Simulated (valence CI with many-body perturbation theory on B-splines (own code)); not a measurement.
# Ac LXXXII: calculated level list

Level of theory: configuration interaction combined with many-body perturbation theory (CI+MBPT): six valence electrons over a frozen Dirac-Fock core [He], a basis of 9 s, 9 p, 8 d, 6 f, 3 g, 1 h functions for each j, with the one-electron correlation potential Σ1, the two-electron term Σ2, the three-electron term Σ3, Breit, model QED; selected CI, second order for the rest, scaled by the run's own slope (own B-spline code, finite nucleus).

No measured spectrum was set against this ion. As an estimate, large intervals hold to a few tenths of a per cent, small ones and those within an open d or f shell to about a per cent. Among the levels kept, up to 1900 cm⁻¹ of a level comes from second order outside the variational space, and about a tenth of that is noise between levels of different J, which matters for small intervals.

Levels 1 to 45 of 50, with energies above the lowest level, (2s^2 2p1/2^2 2p3/2^2) J=2. "Leading %" is the weight of the configuration and term that name the level; weights of strongly mixed levels are sums over their largest components and can fall short, and the name can then belong to a minority configuration. In the jj column 3d3/2^4 stands for four electrons in 3d with j = 3/2. Lifetimes count E1, E2, E3, M1 and M2 decay at the calculated energies, and are blank where another channel may lead or the interval is too uncertain; long ones can be off by a factor of two.

| No. | Configuration | Term | J | E (Ry) | Leading % | Leading jj | Lifetime | Second component |
| --- | --- | --- | --- | --- | --- | --- | --- | --- |
| 1 | 2s2 2p4 | 3P | 2 | 0.0 | 67 | 2s^2 2p1/2^2 2p3/2^2 (100 %) |  | 33 % 2s2 2p4 1D |
| 2 | 2s2 2p4 | 1S | 0 | 6.0 | 66 | 2s^2 2p1/2^2 2p3/2^2 (100 %) | 6.33 ms | 34 % 2s2 2p4 3P |
| 3 | 2s2 2p4 | 3P | 1 | 246.4 | 100 | 2s^2 2p1/2 2p3/2^3 (100 %) | 2.62 ps |  |
| 4 | 2s2 2p4 | 1D | 2 | 247.7 | 67 | 2s^2 2p1/2 2p3/2^3 (100 %) | 5.91 ps | 33 % 2s2 2p4 3P |
| 5 | 2s 2p5 | 3P° | 2 | 286.8 | 100 | 2s 2p1/2^2 2p3/2^3 (100 %) | 15.6 fs |  |
| 6 | 2s 2p5 | 1P° | 1 | 295.0 | 64 | 2s 2p1/2^2 2p3/2^3 (100 %) | 6.39 fs | 36 % 2s 2p5 3P° |
| 7 | 2s2 2p4 | 3P | 0 | 497.4 | 66 | 2s^2 2p3/2^4 (100 %) | 854 fs | 34 % 2s2 2p4 1S |
| 8 | 2s 2p5 | 3P° | 0 | 534.6 | 100 | 2s 2p1/2 2p3/2^4 (100 %) | 7.78 fs |  |
| 9 | 2s 2p5 | 3P° | 1 | 537.8 | 64 | 2s 2p1/2 2p3/2^4 (100 %) | 7.44 fs | 36 % 2s 2p5 1P° |
| 10 | 2p6 | 1S | 0 | 585.3 | 100 | 2p1/2^2 2p3/2^4 (100 %) | 3.86 fs |  |
| 11 | 2s2 2p3 3s | 3P° | 2 | 917.0 | 49 | 2s^2 2p1/2^2 2p3/2 3s (100 %) | 3.35 fs | 23 % 2s2 2p3 3s 5S° |
| 12 | 2s2 2p3 3s | 1P° | 1 | 917.9 | 33 | 2s^2 2p1/2^2 2p3/2 3s (100 %) | 1.44 fs | 28 % 2s2 2p3 3s 3D° |
| 13 | 2s2 2p3 3p | 3P | 1 | 929.3 | 33 | 2s^2 2p1/2^2 2p3/2 3p1/2 (100 %) | 218 fs | 19 % 2s2 2p3 3p 5P |
| 14 | 2s2 2p3 3p | 3D | 2 | 929.3 | 26 | 2s^2 2p1/2^2 2p3/2 3p1/2 (100 %) | 135 fs | 20 % 2s2 2p3 3p 3F |
| 15 | 2s2 2p3 3p | 3D | 3 | 1000.1 | 51 | 2s^2 2p1/2^2 2p3/2 3p3/2 (100 %) | 75.3 fs | 23 % 2s2 2p3 3p 5P |
| 16 | 2s2 2p3 3p | 3P | 1 | 1000.2 | 34 | 2s^2 2p1/2^2 2p3/2 3p3/2 (100 %) | 76.0 fs | 27 % 2s2 2p3 3p 1P |
| 17 | 2s2 2p3 3p | 3P | 2 | 1003.0 | 46 | 2s^2 2p1/2^2 2p3/2 3p3/2 (100 %) | 78.6 fs | 17 % 2s2 2p3 3p 1D |
| 18 | 2s2 2p3 3p | 3P | 0 | 1005.5 | 68 | 2s^2 2p1/2^2 2p3/2 3p3/2 (100 %) | 48.4 fs | 32 % 2s2 2p3 3p 1S |
| 19 | 2s2 2p3 3d | 3D° | 2 | 1011.3 | 33 | 2s^2 2p1/2^2 2p3/2 3d3/2 (100 %) | 2.83 fs | 19 % 2s2 2p3 3d 3F° |
| 20 | 2s2 2p3 3d | 3F° | 3 | 1012.0 | 27 | 2s^2 2p1/2^2 2p3/2 3d3/2 (100 %) | 8.24 fs | 22 % 2s2 2p3 3d 3G° |
| 21 | 2s2 2p3 3d | 3D° | 1 | 1012.4 | 36 | 2s^2 2p1/2^2 2p3/2 3d3/2 (100 %) | 1.11 fs | 27 % 2s2 2p3 3d 3P° |
| 22 | 2s2 2p3 3d | 3P° | 0 | 1013.0 | 66 | 2s^2 2p1/2^2 2p3/2 3d3/2 (100 %) | 141 fs | 23 % 2s2 2p3 3d 5D° |
| 23 | 2s2 2p3 3d | 3F° | 4 | 1028.0 | 52 | 2s^2 2p1/2^2 2p3/2 3d5/2 (100 %) | 1.48 ps | 23 % 2s2 2p3 3d 5D° |
| 24 | 2s2 2p3 3d | 3D° | 2 | 1029.1 | 34 | 2s^2 2p1/2^2 2p3/2 3d5/2 (100 %) | 450 as | 22 % 2s2 2p3 3d 1D° |
| 25 | 2s2 2p3 3d | 3D° | 3 | 1030.4 | 49 | 2s^2 2p1/2^2 2p3/2 3d5/2 (100 %) | 200 as | 15 % 2s2 2p3 3d 1F° |
| 26 | 2s2 2p3 3d | 3D° | 1 | 1031.7 | 31 | 2s^2 2p1/2^2 2p3/2 3d5/2 (100 %) | 296 as | 30 % 2s2 2p3 3d 1P° |
| 27 | 2s2 2p3 3s | 5S° | 2 | 1162.4 | 55 | 2s^2 2p1/2 2p3/2^2 3s (100 %) | 6.34 fs | 35 % 2s2 2p3 3s 3D° |
| 28 | 2s2 2p3 3s | 3S° | 1 | 1163.6 | 56 | 2s^2 2p1/2 2p3/2^2 3s (100 %) | 1.39 fs | 44 % 2s2 2p3 3s 3D° |
| 29 | 2s2 2p3 3s | 3D° | 3 | 1164.1 | 100 | 2s^2 2p1/2 2p3/2^2 3s (100 %) | 4.86 fs |  |
| 30 | 2s2 2p3 3s | 1D° | 2 | 1165.0 | 68 | 2s^2 2p1/2 2p3/2^2 3s (100 %) | 1.51 fs | 32 % 2s2 2p3 3s 3D° |
| 31 | 2s2 2p3 3s | 3P° | 0 | 1169.7 | 100 | 2s^2 2p1/2 2p3/2^2 3s (100 %) | 3.27 fs |  |
| 32 | 2s2 2p3 3s | 3P° | 1 | 1169.9 | 67 | 2s^2 2p1/2 2p3/2^2 3s (100 %) | 2.44 fs | 33 % 2s2 2p3 3s 1P° |
| 33 | 2s2 2p3 3p | 5P | 1 | 1174.2 | 46 | 2s^2 2p1/2 2p3/2^2 3p1/2 (100 %) | 376 fs | 22 % 2s2 2p3 3p 3D |
| 34 | 2s2 2p3 3p | 3F | 2 | 1174.8 | 34 | 2s^2 2p1/2 2p3/2^2 3p1/2 (100 %) | 225 fs | 20 % 2s2 2p3 3p 5P |
| 35 | 2s2 2p3 3p | 3F | 3 | 1175.9 | 44 | 2s^2 2p1/2 2p3/2^2 3p1/2 (100 %) | 169 fs | 33 % 2s2 2p3 3p 1F |
| 36 | 2s2 2p3 3p | 3P | 2 | 1180.3 | 49 | 2s^2 2p1/2 2p3/2^2 3p1/2 (100 %) | 132 fs | 22 % 2s2 2p3 3p 1D |
| 37 | 2s2 2p3 3p | 3D | 1 | 1181.2 | 74 | 2s^2 2p1/2 2p3/2^2 3p1/2 (100 %) | 205 fs | 22 % 2s2 2p3 3p 1P |
| 38 | 2s2 2p3 3p | 3P | 0 | 1186.2 | 66 | 2s^2 2p1/2 2p3/2^2 3p1/2 (100 %) | 134 fs | 34 % 2s2 2p3 3p 1S |
| 39 | 2s 2p4 3s | 5P | 3 | 1197.4 | 68 | 2s 2p1/2^2 2p3/2^2 3s (100 %) | 8.33 fs | 31 % 2s 2p4 3s 3D |
| 40 | 2s 2p4 3s | 3P | 2 | 1200.3 | 58 | 2s 2p1/2^2 2p3/2^2 3s (100 %) | 1.62 fs | 18 % 2s 2p4 3s 3D |
| 41 | 2s 2p4 3s | 3S | 1 | 1208.0 | 66 | 2s 2p1/2^2 2p3/2^2 3s (100 %) | 2.68 fs | 20 % 2s 2p4 3s 5P |
| 42 | 2s 2p4 3s | 1P | 1 | 1208.7 | 35 | 2s 2p1/2^2 2p3/2^2 3s (100 %) | 1.34 fs | 34 % 2s 2p4 3s 3D |
| 43 | 2s 2p4 3s | 3P | 2 | 1209.4 | 58 | 2s 2p1/2^2 2p3/2^2 3s (100 %) | 4.37 fs | 19 % 2s 2p4 3s 1D |
| 44 | 2s 2p4 3p | 3D° | 3 | 1210.2 | 41 | 2s 2p1/2^2 2p3/2^2 3p1/2 (100 %) | 870 as | 23 % 2s 2p4 3p 5D° |
| 45 | 2s 2p4 3p | 5P° | 2 | 1210.3 | 29 | 2s 2p1/2^2 2p3/2^2 3p1/2 (100 %) | 2.08 fs | 18 % 2s 2p4 3p 5S° |

The ionisation energy to 2s2 2p3 2P°_3/2 of the next ion comes out as 24342 eV (NIST: 24340 ± 160 eV (theoretical)). All 50 levels together are meant to be complete up to 1227.5 Ry.

The calculation behind this took 4 min (wall time) on one thread of Intel Xeon at 2.3 GHz. The host was shared with other jobs, which can slow a run.
